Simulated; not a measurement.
Reactions of `F[SiH2][SbH2]`.

Gas-phase electronic energies from the program, PBE0-D4/def2-TZVP geometries. CCSD(T)/CBS adds triple-zeta CCSD(T) − MP2 to the extrapolated MP2 energy (def2 sets, frozen cores). This one scheme is used for every species. Functionals use def2-TZVPP. Elements past krypton have def2 core potentials. For Br, Ga, Sb outer-core shells are correlated without core-valence functions, which leaves a few kJ/mol of doubt a bond. Scalar relativity is left out up to krypton. Each species was taken in one conformer, which may not be the lowest.

```json
{"reaction": "`F[SiH2][SbH2]` + `C[SiH2]S[SiH2]F` → `C[SiH2][S][SbH2]` + `F[SiH2][SiH2]F`", "PBE-D4 (eV)": "0.71", "PBE0-D4 (eV)": "0.75", "CCSD/CBS(def2) (eV)": "0.73", "HF/CBS(def2) (eV)": "0.66", "CCSD(T)/CBS(def2) (eV)": "0.74"}
{"reaction": "`F[SiH2][SbH2]` + `CN[SiH](O)O` → `CN([SiH2]F)[SiH](O)O` + `[SbH3]`", "PBE-D4 (eV)": "-0.38", "PBE0-D4 (eV)": "-0.41", "CCSD/CBS(def2) (eV)": "-0.47", "HF/CBS(def2) (eV)": "-0.52", "CCSD(T)/CBS(def2) (eV)": "-0.48"}
{"reaction": "`F[SiH2][SbH2]` + `FC(Br)Br` → `[SiH3][SbH2]` + `FC(F)(Br)Br`", "PBE-D4 (eV)": "1.71", "PBE0-D4 (eV)": "1.77", "CCSD/CBS(def2) (eV)": "1.99", "HF/CBS(def2) (eV)": "2.04", "CCSD(T)/CBS(def2) (eV)": "1.96"}
{"reaction": "`F[SiH2][SbH2]` + `NCF` → `FCN[SiH2]F` + `[SbH3]`", "PBE-D4 (eV)": "-0.24", "PBE0-D4 (eV)": "-0.29", "CCSD/CBS(def2) (eV)": "-0.38", "HF/CBS(def2) (eV)": "-0.51", "CCSD(T)/CBS(def2) (eV)": "-0.36"}
{"reaction": "`F[SiH2][SbH2]` + CH₃OH → `CO[SiH2]F` + `[SbH3]`", "PBE-D4 (eV)": "-0.73", "PBE0-D4 (eV)": "-0.78", "CCSD/CBS(def2) (eV)": "-0.91", "HF/CBS(def2) (eV)": "-1.14", "CCSD(T)/CBS(def2) (eV)": "-0.89"}
{"reaction": "`F[SiH2][SbH2]` + `[CH3][AlH2]` → `[CH3][AlH][SiH2][SbH2]` + H–F", "PBE-D4 (eV)": "0.64", "PBE0-D4 (eV)": "0.71", "CCSD/CBS(def2) (eV)": "0.98", "HF/CBS(def2) (eV)": "1.57", "CCSD(T)/CBS(def2) (eV)": "0.88"}
{"reaction": "`F[SiH2][SbH2]` + `C#CN` → `N[SiH2][SbH2]` + `C#CF`", "PBE-D4 (eV)": "1.63", "PBE0-D4 (eV)": "1.66", "CCSD/CBS(def2) (eV)": "1.72", "HF/CBS(def2) (eV)": "1.81", "CCSD(T)/CBS(def2) (eV)": "1.70"}
{"reaction": "`F[SiH2][SbH2]` + `CC[NH][GaH2]` → `CC[NH][SbH2]` + `F[SiH2][GaH2]`", "PBE-D4 (eV)": "1.00", "PBE0-D4 (eV)": "1.02", "CCSD/CBS(def2) (eV)": "1.04", "HF/CBS(def2) (eV)": "0.97", "CCSD(T)/CBS(def2) (eV)": "1.05"}
{"reaction": "`F[SiH2][SbH2]` + `C=C=N` → `C=C=[N][SbH2]` + `F[SiH3]`", "PBE-D4 (eV)": "0.34", "PBE0-D4 (eV)": "0.35", "CCSD/CBS(def2) (eV)": "0.24", "HF/CBS(def2) (eV)": "0.08", "CCSD(T)/CBS(def2) (eV)": "0.23"}
{"reaction": "`F[SiH2][SbH2]` + `CO[SiH](C)O` → `C[SiH](O)[SbH2]` + `CO[SiH2]F`", "PBE-D4 (eV)": "0.02", "PBE0-D4 (eV)": "0.02", "CCSD/CBS(def2) (eV)": "-0.01", "HF/CBS(def2) (eV)": "0.01", "CCSD(T)/CBS(def2) (eV)": "-0.01"}
```

Largest T1 diagnostic: 0.015, for `C=C=[N][SbH2]`.

Wall times of runs on species here (2 to 15 atoms): PBE-D4/def2-TZVPP single point (28 runs), 0.2 to 15 s each on 2 to 4 threads, plus one NVIDIA H100 GPU for 2 of the runs; PBE0-D4/def2-TZVPP single point (28 runs), 0.15 to 15 s each on 2 to 4 threads, plus one NVIDIA H100 GPU for 2 of the runs; PBE0-D4/def2-TZVP relaxation (28 runs), 0.76 to 78 s each on 2 to 4 threads, plus one NVIDIA H100 GPU for 2 of the runs; CCSD(T)/def2-TZVPP single point (28 runs), 0.25 s to 4.8 min each on 2 to 4 threads, plus one NVIDIA H100 GPU for 3 of the runs; PBE0-D4/def2-TZVP vibrational analysis (20 runs), 1.2 s to 5.7 min each on 2 to 4 threads. They ran on various AMD EPYC, Arm Neoverse and Intel Xeon processors (where recorded). Some hosts and some GPUs were shared, and the program was a development build.
